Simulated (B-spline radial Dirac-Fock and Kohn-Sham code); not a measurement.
## The N5-O23O23 Auger spectrum of Cf⁴⁺

System: californium as Cf⁴⁺, 1s2 2s2 2p6 3s2 3p6 3d10 4s2 4p6 4d10 4f14 5s2 5p6 5d10 5f8 6s2 6p6, inside a Watson sphere of charge -4 and radius 2.7 Å (a model of the Madelung potential; inside it an electron's potential energy is raised by 21.3 eV).

Input of the calculation (task.json; shells as n, l, electrons):

```json
{"items": [{
  "Z": 98,
  "q": 4,
  "cfg": [[1, 0, 2], [2, 0, 2], [2, 1, 6], [3, 0, 2], [3, 1, 6], [3, 2, 10], [4, 0, 2], [4, 1, 6], [4, 2, 10], [4, 3, 14], [5, 0, 2], [5, 1, 6], [5, 2, 10], [5, 3, 8], [6, 0, 2], [6, 1, 6]],
  "A": 251,
  "rrms": 5.8435,
  "watson": [-4, 2.7],
  "do": ["binding", "quiet", "double"]
}]}
```

Launch: `python xray_run.py task.json out`

The computed values come from a radial atomic solver: ΔSCF Dirac-Fock with Breit, self-energy and vacuum polarisation, finite nucleus, configuration average. The two-hole levels come from diagonalising the Coulomb interaction among the jj configurations; intensities are independent-particle Coulomb rates. Kinetic energies are from the vacuum level. The model has no electron correlation. Open outer shells are spectators and are not coupled to the holes.

| kinetic energy (eV) | J | leading jj holes (weight) | leading LS term (weight) | intensity (%) |
| --- | --- | --- | --- | --- |
| 191.4 | 0 | O2O2 (1.00) | ³P0 (0.64) | 6.6 |
| 276.9 | 2 | O2O3 (1.00) | ¹D2 (0.69) | 69.6 |
| 280.0 | 1 | O2O3 (1.00) | ³P1 (1.00) | 2.7 |
| 357.0 | 0 | O3O3 (1.00) | ¹S0 (0.64) | 1.7 |
| 363.0 | 2 | O3O3 (1.00) | ³P2 (0.69) | 19.4 |

The strongest line, by its leading LS label ¹D2, lies at 276.9 eV. The mean weight of the leading component is 1.00 in jj and 0.73 in LS coupling, so jj labels describe these levels better.
